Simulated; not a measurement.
Bk, 97 electrons, occupied as [Rn] 5f9 7s2. Calculated with a radial shooting solver on a logarithmic mesh with Libxc functionals: Dirac Kohn-Sham, PBE, spin-unpolarised, spherical densities, finite nucleus; open shells fill j = l - 1/2 first; Fermi nuclear charge, rms radius 5.82 fm (estimated from 0.836 A^(1/3) + 0.57 fm).

Unscreened Slater integrals over Kohn-Sham orbitals (cm^-1). Large and small components are both included. Empty in this configuration: 7p1/2.

| integral | value |
|---|---|
| F0(5f7/2,5f7/2) | 157860 |
| F2(5f7/2,5f7/2) | 76031 |
| F4(5f7/2,5f7/2) | 48990 |
| F6(5f7/2,5f7/2) | 35752 |
| F0(5f7/2,7s1/2) | 63210 |
| G3(5f7/2,7s1/2) | 3813.5 |
| F0(5f7/2,5f5/2) | 161110 |
| F2(5f7/2,5f5/2) | 77843 |
| F4(5f7/2,5f5/2) | 50230 |
| G2(5f7/2,5f5/2) | 77726 |
| G4(5f7/2,5f5/2) | 50172 |
| G6(5f7/2,5f5/2) | 36643 |
| F0(5f7/2,6p3/2) | 125520 |
| F2(5f7/2,6p3/2) | 54281 |
| G2(5f7/2,6p3/2) | 36454 |
| G4(5f7/2,6p3/2) | 26465 |
| F0(5f7/2,7p1/2) | 46933 |
| G4(5f7/2,7p1/2) | 1536.3 |
| F0(7s1/2,7s1/2) | 49642 |
| F0(7s1/2,5f5/2) | 63450 |
| G3(7s1/2,5f5/2) | 3407.0 |
| F0(7s1/2,6p3/2) | 61580 |
| G1(7s1/2,6p3/2) | 7014.4 |
| F0(7s1/2,7p1/2) | 40991 |
| G1(7s1/2,7p1/2) | 24664 |
| F0(5f5/2,5f5/2) | 164520 |
| F2(5f5/2,5f5/2) | 79825 |
| F4(5f5/2,5f5/2) | 51603 |
| F0(5f5/2,6p3/2) | 127120 |
| F2(5f5/2,6p3/2) | 54051 |
| G2(5f5/2,6p3/2) | 35022 |
| G4(5f5/2,6p3/2) | 25635 |
| F0(5f5/2,7p1/2) | 47037 |
| G2(5f5/2,7p1/2) | 1608.6 |
| F0(6p3/2,6p3/2) | 111740 |
| F2(6p3/2,6p3/2) | 60650 |
| F0(6p3/2,7p1/2) | 46196 |
| G2(6p3/2,7p1/2) | 2103.0 |
| F0(7p1/2,7p1/2) | 35934 |

Run time: the run behind this needed 0.24 s on one thread (processor not recorded).
